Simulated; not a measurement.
The niobium ion Nb3+, configuration [Ar] 3d10 4s1 4p6 4d2 5s1 (not the ground configuration). Method: Dirac Kohn-Sham, RPBE, spin-unpolarised, spherical densities, finite nucleus; open shells are shared between the two j in proportion to 2j + 1; Fermi nuclear charge, rms radius 4.324 fm; computed with a radial shooting solver on a logarithmic mesh with Libxc functionals.

Unscreened Slater integrals over Kohn-Sham orbitals (eV). Large and small components are both included.

F0(5s1/2,5s1/2): 9.0102
F0(5s1/2,4d5/2): 10.630
G2(5s1/2,4d5/2): 2.0932
F0(5s1/2,4d3/2): 10.644
G2(5s1/2,4d3/2): 2.0612
F0(5s1/2,4p3/2): 11.102
G1(5s1/2,4p3/2): 0.95443
F0(4d5/2,4d5/2): 15.200
F2(4d5/2,4d5/2): 7.7620
F4(4d5/2,4d5/2): 5.1208
F0(4d5/2,4d3/2): 15.248
F2(4d5/2,4d3/2): 7.7857
G2(4d5/2,4d3/2): 7.7834
G4(4d5/2,4d3/2): 5.1349
F0(4d5/2,4p3/2): 16.944
F2(4d5/2,4p3/2): 8.4431
G1(4d5/2,4p3/2): 10.536
G3(4d5/2,4p3/2): 6.4730
F0(4d3/2,4d3/2): 15.297
F2(4d3/2,4d3/2): 7.8103
F0(4d3/2,4p3/2): 17.013
F2(4d3/2,4p3/2): 8.4973
G1(4d3/2,4p3/2): 10.626
G3(4d3/2,4p3/2): 6.5291
F0(4p3/2,4p3/2): 19.519
F2(4p3/2,4p3/2): 10.328

Time and hardware: the calculation behind this took 0.11 s on one thread (processor not recorded).
